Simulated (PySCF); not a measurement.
[Cm(H2O)4]3+: from a saddle point downhill

PySCF 2.14.0, UKS PBE0, Cm Stuttgart RSC 1997 with ECP60, O def2-SVP, H def2-SVP; non-relativistic Hamiltonian with scalar-relativistic core potentials where named; density fitting; no spin-orbit coupling. Relaxed within the symmetry of its start, the geometry (D2d) is

```xyz
13

Cm    0.0000    0.0000    0.0000
O     1.3428    1.3528    1.3528
H     1.7083    1.1490    2.2422
H     1.7083    2.2422    1.1490
O    -1.3428   -1.3528    1.3528
H    -1.7083   -1.1490    2.2422
H    -1.7083   -2.2422    1.1490
O     1.3428   -1.3528   -1.3528
H     1.7083   -2.2422   -1.1490
H     1.7083   -1.1490   -2.2422
O    -1.3428    1.3528   -1.3528
H    -1.7083    2.2422   -1.1490
H    -1.7083    1.1490   -2.2422
```

and its lowest harmonic modes are -110, 23, 23, 29, 67, 73 cm⁻¹ (negative: unstable). It was moved along the lowest mode and relaxed again, within the group S4 that the move left.

(1) Where does it end, and how much lower?

(2) How do the contacts change?

No frequency check is given for the end.

Open shells may have lower solutions than the one found.

State: octet.

Answers

(1) In S4, 0.028 eV lower, after 22 steps:
```xyz
13

Cm   -0.0001    0.0000    0.0000
O     1.3700    1.3686    1.3041
H     2.1769    1.1183    1.8060
H     1.2809    2.3334    1.4689
O    -1.3701   -1.3041    1.3686
H    -1.2808   -1.4691    2.3335
H    -2.1768   -1.8062    1.1183
O     1.3700   -1.3686   -1.3041
H     1.2809   -2.3334   -1.4689
H     2.1769   -1.1183   -1.8060
O    -1.3701    1.3041   -1.3686
H    -2.1768    1.8062   -1.1183
H    -1.2808    1.4691   -2.3335
```

(2) 
```json
{"contact": "Cm1–O2 (H2O)", "saddle (Å)": "2.337", "end (Å)": "2.335"}
{"contact": "Cm1–O5 (H2O)", "saddle (Å)": "2.337", "end (Å)": "2.335"}
{"contact": "Cm1–O8 (H2O)", "saddle (Å)": "2.337", "end (Å)": "2.335"}
{"contact": "Cm1–O11 (H2O)", "saddle (Å)": "2.337", "end (Å)": "2.335"}
```

Run times: 3 timed runs behind this (inputs of 13 atoms) needed 2 to 7.4 min of wall time each, on 4 threads of Intel Xeon Platinum 8259CL (Skylake/Cascade Lake). The hosts were shared, so the times are rough.
